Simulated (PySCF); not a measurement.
**Working out the ionisation energy of Po**

Po [Xe] 4f14 5d10 6s2 6p4 (3P) → Po⁺ [Xe] 4f14 5d10 6s2 6p3 (4S). Calculation: PySCF 2.14, in def2-TZVPPD with the def2 core potential (60 electrons) (7s6p4d2f, 59 functions); scalar relativity through the core potential. Frozen: nothing. Energies in hartree (1 hartree = 27.21139 eV):

```json
{"part": "UHF", "Po (lower)": "-236.725824", "Po⁺ (upper)": "-236.459121"}
{"part": "MP2 opposite-spin", "Po (lower)": "-0.331204", "Po⁺ (upper)": "-0.310782"}
{"part": "MP2 same-spin", "Po (lower)": "-0.194798", "Po⁺ (upper)": "-0.188909"}
```

Task: What does Hartree-Fock give?

Result: (-236.459121) − (-236.725824) = 0.266703 hartree = 7.257 eV.

Task: What do MP2 and SCS-MP2 (6/5 opposite-spin, 1/3 same-spin) give?

Result: The opposite-spin parts differ by 0.556 eV and the same-spin parts by 0.160 eV. MP2: 7.257 + (0.556) + (0.160) = 7.973 eV. SCS-MP2: 7.257 + 1.2 × (0.556) + (0.160)/3 = 7.978 eV.

Reference: 8.418 eV (measured; NIST Atomic Spectra Database, ionization energies), between the lowest levels; spin-orbit coupling is absent from the calculation.

What remains against the reference includes basis incompleteness and correlation beyond second order.
